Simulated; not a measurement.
Ligand exchange: C2H7BO2 + SeH(CF3) → B(CH3)(OH)2 + Se(CF3)(CH3)

Species: C2H7BO2 `COB(C)O`, singlet; SeH(CF3), singlet; B(CH3)(OH)2 (methylboronic acid), singlet; Se(CF3)(CH3), singlet. The partners trade CH3 for H: O–CH3 and Se–H bonds give way to O–H and Se–CH3.

Shapes, held fixed at every level: PBE0-D4/def2-TZVP. Flexible molecules stand in one conformer, not always the lowest. Programs: an electronic-structure code. The zero-point and thermal change to 298 K, harmonic and unscaled (PBE0-D4/def2-TZVP), is +4.2 kJ/mol.

| level | kind | ΔH(298 K) (kJ/mol) | less CCSD(T)/def2-TZVPP | core time (sum over the molecules) |
| --- | --- | --- | --- | --- |
| HF/def2-TZVPP | Hartree–Fock | -35.9 | +10.0 | – |
| SPW92/def2-TZVPP | LDA | -37.9 | +8.0 | 17 s |
| PBE-D4/def2-TZVPP | GGA | -45.1 | +0.8 | 30 s |
| BHLYP-D4/def2-TZVPP | global hybrid | -40.5 | +5.4 | 37 s |
| PBE0-D4/def2-TZVPP | global hybrid | -44.9 | +1.0 | 37 s |
| r2SCAN0-D4/def2-TZVPP | global hybrid | -44.9 | +1.0 | 56 s |
| MP2/def2-SVP | perturbation theory | -33.5 | +12.4 | – |
| CCSD(T)/def2-TZVPP | coupled cluster or CI | -45.9 | 0.0 | 32 min |

The highest level, CCSD(T)/def2-TZVPP, gives ΔH(298 K) = -45.9 kJ/mol; the levels span -45.9 to -33.5. The column of differences is taken from that level and isn't an error. No measured value is set beside it here. Relativity is left out for Se unless named. Correlated rows may include outer-core shells of Se, which these sets cover unevenly. Core time is wall time times threads, on shared x86 and Arm servers, and rough.

Cost: 32 timed runs behind this (inputs of 6 to 12 atoms) took 0.75 s to 5.6 min of wall time each (median 3.9 s), on 2 to 4 threads of Arm Neoverse V2 (where recorded), plus one NVIDIA H100 GPU for one of the runs. Some hosts and some GPUs were shared with other jobs. The program was a development build.
